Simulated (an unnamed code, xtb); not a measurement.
C2HGeO−: which of two structures lies lower

Structure I is `O=C=[C]=[GeH-]`, a singlet and structure II is a singlet given by its coordinates. Both are isolated ions in the gas phase, relaxed with PBE0-D3(BJ)/def2-SVPD.

I (Å):

| atom | x (Å) | y (Å) | z (Å) |
| --- | --- | --- | --- |
| C | 1.1121 | 2.4665 | 1.6005 |
| C | 1.0223 | 2.2511 | 0.3454 |
| Ge | 1.1787 | 2.7063 | -1.4313 |
| O | 1.1708 | 2.5996 | 2.7953 |
| H | 0.6534 | 1.3118 | -2.0944 |

II (Å):

```yaml
atoms:
  - { symbol: C, position_ang: [-0.3304, 0.0356, -0.4596] }
  - { symbol: C, position_ang: [0.4922, 0.3325, 0.6114] }
  - { symbol: Ge, position_ang: [-0.2294, 1.9217, -0.4175] }
  - { symbol: O, position_ang: [1.1628, -0.1665, 1.5203] }
  - { symbol: H, position_ang: [-0.7099, -0.8927, -0.9157] }
```

Close contacts (Å): C1–C2 1.38, C1–Ge3 1.89, C2–Ge3 2.03, C2–O4 1.23, C1–H5 1.10.

Energies in hartree; the thermal terms are from PBE0-D3(BJ)/def2-SVPD harmonic frequencies (ideal gas, rigid rotor, one conformer each, 400 K, 1 atm) and include the zero-point energy:

|  | I | II |
| --- | --- | --- |
| E, CCSD(T)/def2-SVPD | −2226.844791 | −2226.840142 |
| E, MP2/def2-SVPD | −2226.809756 | −2226.808164 |
| E, MP2/def2-TZVPPD | −2227.349085 | −2227.348711 |
| zero-point energy | 0.018107 | 0.021835 |
| H(400 K) − E | 0.026727 | 0.029362 |
| G(400 K) − E | −0.022869 | −0.017468 |

Correct the CCSD(T) difference for the basis set by the MP2 change, then work out ΔE, ΔE₀, ΔH and ΔG for I → II in kJ/mol (1 Eh = 2625.50 kJ/mol) and the equilibrium ratio [II]/[I].

1. Differences II − I: CCSD(T) +0.004649, MP2 in the small set +0.001592, MP2 in the large set +0.000374 Eh.
2. ΔE = +0.004649 + (+0.000374 − (+0.001592)) = +0.003431 Eh = +9.01 kJ/mol.
3. ΔE₀ = ΔE + ΔZPE = +0.003431 + (+0.003728) Eh = +18.80 kJ/mol.
4. ΔH = ΔE + (+0.002635) Eh = +15.93 kJ/mol.
5. ΔG = ΔE + (+0.005401) Eh = +23.19 kJ/mol, so ΔS = (ΔH − ΔG)/T = −18.2 J/(mol K).
6. kT = 1.2667 mEh, so K = [II]/[I] = exp(−ΔG/kT) = exp(−6.97) ≈ 9.4 × 10^−4.

Structure I is favoured at this temperature. An error of 4 kJ/mol in ΔG would change K by a factor of 3.3. HF/STO-3G, r2SCAN-D4/def2-SVPD gave ΔE the other sign. Mirror images and further conformers aren't counted.

Other levels gave ΔE = +93.9 (GFN2-xTB); −113.6 (HF/STO-3G, GFN2-xTB geometries); −16.8 (r2SCAN-D4/def2-SVPD, GFN2-xTB geometries); +3.0 (PBE0-D3(BJ)/def2-SVPD); +41.8 (HF/def2-SVPD); +4.2 (MP2/def2-SVPD); +12.2 (CCSD(T)/def2-SVPD) kJ/mol. The correlated steps freeze 12 core orbitals; the filled d shell of Ge is correlated, in a basis made for valence electrons. Programs: unnamed code, xtb 6.7.1.

Wall time of the runs with 5 atoms in the input: unnamed code (12 runs), 0.14 to 52 s each. They ran on 2 threads of Arm Neoverse V1. The times give a sense of scale. The hosts were shared, and the unnamed code was a development build.
